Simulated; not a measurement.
Results of a calculation; reference values are marked as such.
Polarisability of neutral curium, [Rn] 5f7 6d1 7s2, at imaginary frequency. Level of theory: scalar-relativistic Kohn-Sham, LB94 model potential, spin-unpolarised, spherical densities, finite nucleus; Fermi nuclear charge, rms radius 5.8153 fm (a radial shooting solver on a logarithmic mesh with Libxc functionals). Response by self-consistent Sternheimer equations with the Hartree and adiabatic LDA kernel, the relativistic mass of each level held fixed and spin-orbit coupling left out.

w (hartree),alpha1(iw) (bohr^3)
0.00266,95.10
0.0143,94.31
0.0360,90.30
0.0697,80.51
0.118,65.04
0.186,47.35
0.280,31.91
0.413,20.74
0.605,13.37
0.892,8.568
1.35,5.296
2.12,3.003
3.59,1.463
6.94,0.5432
17.5,0.1197

Static values: alpha1 = 95.13 bohr^3 (14.10 angstrom^3; uncoupled 178.7). C6 = 1331, triple-dipole C9 = 86930 atomic units. One-pole (London) frequency 4 C6 / (3 alpha1^2) = 0.196 hartree, against 0.212 for minus the highest occupied eigenvalue. Recommended static value: 144 bohr^3 (Schwerdtfeger and Nagle, 2023 table).

Beside tabulated values, note that spin-unpolarised runs miss the spin-polarisation part of the exchange energy of open shells.

Timing: the run behind this took 2.5 s on one thread (processor not recorded).
